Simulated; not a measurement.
The numbers below are computed, except where a source is named.
Charge is removed step by step from the 7s up level of Fr, starting from [Rn] 7s(up 1, down 0). Level of theory: scalar-relativistic Kohn-Sham, PBE, spin-polarised, spherical densities, finite nucleus; Fermi nuclear charge, rms radius 5.6951 fm (a radial shooting solver on a logarithmic mesh with Libxc functionals).

removed (e)  E - E(0) (eV)  eigenvalue (eV)  E minus straight line (eV)
0                    0.000           -2.354                       0.000
0.1                  0.252           -2.694                      -0.163
0.2                  0.539           -3.041                      -0.291
0.3                  0.861           -3.394                      -0.384
0.4                  1.218           -3.754                      -0.442
0.5                  1.612           -4.121                      -0.463
0.6                  2.042           -4.498                      -0.447
0.7                  2.511           -4.884                      -0.394
0.8                  3.019           -5.278                      -0.301
0.9                  3.567           -5.669                      -0.168
1                    4.150           -5.938                       0.000

Removing the whole electron costs 4.150 eV by Delta-SCF, against 2.354 eV from minus the eigenvalue at the starting occupation. Slater's transition state (half an electron removed) gives 4.121 eV. Integrating minus the eigenvalue over the occupation (Janak's theorem) gives 4.149 eV. In this scalar-relativistic scheme the density is built from large components alone, so the theorem holds only approximately. The mean slope of the eigenvalue, de/dn, is 3.58 eV per electron. Ionisation energy of Fr in the NIST Atomic Spectra Database: 4.073 eV (measured).

Beside tabulated values, note that scalar-relativistic runs lack spin-orbit coupling.

Time and hardware: 11 timed runs behind this took 0.41 to 0.46 s of wall time each (median 0.44 s), on one thread (processor not recorded).
